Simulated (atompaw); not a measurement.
**Logarithmic derivatives: Zn (Z = 30), PAW (atompaw)**

* Element: zinc (Zn)
* Generator: atompaw 4.2.0.5
* Type: PAW
* Functional: PBE
* Relativity: scalar-relativistic
* Frozen core: [Ne]
* Valence charge: 20
* Reference configuration: 3s2 3p6 3d10 4s1 4p0 (charge +1)
* Partial waves: 3s (bound); 4s (bound); 3p (bound); 4p (bound, empty); 3d (bound); 3d channel at 0.5 Ry
* Local potential: troulliermartins scheme with l = 3 at 0.5 Ry, radius 1.20 bohr
* Core correction: smooth core density matched at 0.65 bohr
* Augmentation charge: sinc compensation charge, radius 1.20 bohr; PAW radius 1.20 bohr; waves and projectors: bloechl

The phase is arctan(r·u′/u) with u = r·R(r), unwrapped; energies in Ry, scanned from -12 to 5 Ry. A pole is an energy at which the radial function vanishes at the test radius. The pseudo phase is shifted by a multiple of π to meet the all-electron one at the reference energy, and phase errors are pseudo minus all-electron; the curves can meet again beyond the range given. Levels narrower than the energy grid can be missing from the lists of poles.

| channel | radius (bohr) | reference energy (Ry) | poles, all-electron | poles, pseudo | unbroken range about the reference energy with phases within 0.05 rad | phase error 1 Ry above the reference energy (rad) |
| --- | --- | --- | --- | --- | --- | --- |
| s | 1.20 | -1.03 | -8.96 | -8.96 | the whole range | -0.000 |
| p | 1.20 | -0.57 | -5.31 | -5.31 | the whole range | +0.000 |
| d | 1.20 | -1.45 | 0.56 | 0.56 | the whole range | +0.000 |

Phases in the s channel:

| E (Ry) | all-electron | pseudo |
| --- | --- | --- |
| -12.00 | 0.850 | 0.850 |
| -11.76 | 0.715 | 0.715 |
| -11.52 | 0.506 | 0.505 |
| -11.28 | 0.181 | 0.180 |
| -11.04 | -0.260 | -0.260 |
| -10.80 | -0.688 | -0.688 |
| -10.56 | -0.992 | -0.992 |
| -10.32 | -1.187 | -1.187 |
| -10.08 | -1.315 | -1.315 |
| -9.84 | -1.402 | -1.402 |
| -9.60 | -1.465 | -1.465 |
| -9.36 | -1.513 | -1.513 |
| -9.12 | -1.550 | -1.550 |
| -8.88 | -1.581 | -1.581 |
| -8.64 | -1.606 | -1.606 |
| -8.40 | -1.627 | -1.627 |
| -8.16 | -1.646 | -1.646 |
| -7.92 | -1.662 | -1.662 |
| -7.68 | -1.676 | -1.676 |
| -7.44 | -1.689 | -1.690 |
| -7.20 | -1.701 | -1.701 |
| -6.96 | -1.712 | -1.712 |
| -6.72 | -1.723 | -1.723 |
| -6.48 | -1.732 | -1.733 |
| -6.24 | -1.742 | -1.742 |
| -6.00 | -1.750 | -1.751 |
| -5.76 | -1.759 | -1.759 |
| -5.52 | -1.767 | -1.768 |
| -5.28 | -1.776 | -1.776 |
| -5.04 | -1.784 | -1.784 |
| -4.80 | -1.791 | -1.792 |
| -4.56 | -1.799 | -1.799 |
| -4.32 | -1.807 | -1.807 |
| -4.08 | -1.815 | -1.815 |
| -3.84 | -1.823 | -1.823 |
| -3.60 | -1.831 | -1.831 |
| -3.36 | -1.839 | -1.839 |
| -3.12 | -1.847 | -1.847 |
| -2.88 | -1.856 | -1.856 |
| -2.64 | -1.865 | -1.865 |
| -2.40 | -1.873 | -1.874 |
| -2.16 | -1.883 | -1.883 |
| -1.92 | -1.892 | -1.893 |
| -1.68 | -1.902 | -1.902 |
| -1.44 | -1.913 | -1.913 |
| -1.20 | -1.924 | -1.924 |
| -0.96 | -1.935 | -1.935 |
| -0.72 | -1.947 | -1.947 |
| -0.48 | -1.960 | -1.960 |
| -0.24 | -1.973 | -1.973 |
| 0.00 | -1.987 | -1.987 |
| 0.24 | -2.002 | -2.002 |
| 0.48 | -2.018 | -2.019 |
| 0.72 | -2.036 | -2.036 |
| 0.96 | -2.054 | -2.054 |
| 1.20 | -2.074 | -2.074 |
| 1.44 | -2.096 | -2.096 |
| 1.68 | -2.119 | -2.119 |
| 1.92 | -2.144 | -2.145 |
| 2.16 | -2.172 | -2.173 |
| 2.40 | -2.202 | -2.203 |
| 2.64 | -2.235 | -2.236 |
| 2.88 | -2.271 | -2.273 |
| 3.12 | -2.312 | -2.314 |
| 3.36 | -2.356 | -2.360 |
| 3.60 | -2.405 | -2.410 |
| 3.84 | -2.460 | -2.466 |
| 4.08 | -2.521 | -2.528 |
| 4.32 | -2.588 | -2.598 |
| 4.56 | -2.663 | -2.675 |
| 4.80 | -2.745 | -2.759 |

Timing: the atompaw run behind this needed 3.7 s (wall time) on one thread (processor not recorded).
